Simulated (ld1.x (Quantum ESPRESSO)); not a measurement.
## Debugging a pseudopotential input (americium, ld1.x (Quantum ESPRESSO) 7.5)

Command:

```bash
ld1.x < Am.in > Am.out
```

Input:

```
&input
   title='Am', zed=95., rel=1, dft='PZ', iswitch=3,
   config='[Rn] 5f7 6d0 7s2 7p0',
   nld=4, rlderiv=4.55, eminld=-6.0, emaxld=5.0, deld=0.02
 /
 &inputp
   pseudotype=2, tm=.false., rho0=0.01, lloc=-1, rcloc=3.00,
   nlcc=.true., rcore=0.95,
   file_pseudopw='Am.UPF', file_wfcaegen='ae.wfc', file_wfcncgen='nc.wfc', file_beta='beta', file_chi='chi'
 /
5
6S  1  0   2.00   0.00  1.50  1.50  0.0
6P  2  1   6.00   0.00  2.60  2.60  0.0
6D  3  2   0.00   0.00  4.20  4.20  0.0
5F  4  3   7.00   0.00  1.25  1.25  0.0
 &test
   configts(1)='5f7 6s2 6p6 6d0 7s2 7p0'
 /
```

Output:

```
Program LD1 v.7.5

 %%%%%%%%%%%%%%%%%%%%%%%%%%%%%%%%%%%%%%%%%%%%%%%%%%%%%%%%%%%%%%%%%%%%%%%%%%%%%%
     Error in routine read_psconfig (5010):
     reading pseudo wavefunctions configuration
 %%%%%%%%%%%%%%%%%%%%%%%%%%%%%%%%%%%%%%%%%%%%%%%%%%%%%%%%%%%%%%%%%%%%%%%%%%%%%%

     stopping ...
```

**Question.** This input was made by a single change from one that runs to its end. What was changed?

**Answer.** The change: count of waves off by +1. The program refuses the input: "read_psconfig: reading pseudo wavefunctions configuration".
